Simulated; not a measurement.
The bohrium ion Bh3+, 104 electrons, occupied as [Rn] 5f14 6d4.

All-electron calculation, scalar-relativistic Kohn-Sham, LDA (Slater exchange, Perdew-Zunger correlation), spin-unpolarised, spherical densities, point nucleus. Program: a radial shooting solver on a logarithmic mesh with Libxc functionals.

Energy parts (Ry):
total: -83094.2948
kinetic: 107202.3108
electron-nucleus: -218874.4865
Hartree: 29789.7010
exchange-correlation: -1211.8201

Orbitals (lengths in bohr, moments of r in powers of bohr):
| orbital | occ. | eigenvalue (Ry) | <1/r> |
|---|---|---|---|
| 1s | 2 | -12546.11 | 169.6 |
| 2s | 2 | -2499.700 | 39.92 |
| 2p | 6 | -1927.859 | 29.46 |
| 3s | 2 | -662.0994 | 14.34 |
| 3p | 6 | -508.7113 | 11.50 |
| 3d | 10 | -408.3831 | 10.43 |
| 4s | 2 | -185.2147 | 6.271 |
| 4p | 6 | -135.5879 | 5.188 |
| 4d | 10 | -97.38889 | 4.659 |
| 4f | 14 | -60.53442 | 4.312 |
| 5s | 2 | -47.10254 | 2.948 |
| 5p | 6 | -30.80882 | 2.436 |
| 5d | 10 | -17.22744 | 2.065 |
| 6s | 2 | -9.37581 | 1.290 |
| 6p | 6 | -5.33435 | 0.9878 |
| 5f | 14 | -4.79246 | 1.577 |
| 6d | 4 | -2.29391 | 0.6669 |

The highest occupied level is 6d at -31.210 eV. Summed over all electrons, <r^2> = 52.53 bohr^2, which gives a Langevin (diamagnetic) susceptibility term of -41.6 x 10^-6 cm^3/mol.

The calculation behind this took 0.2 s (wall time) on one thread (processor not recorded).
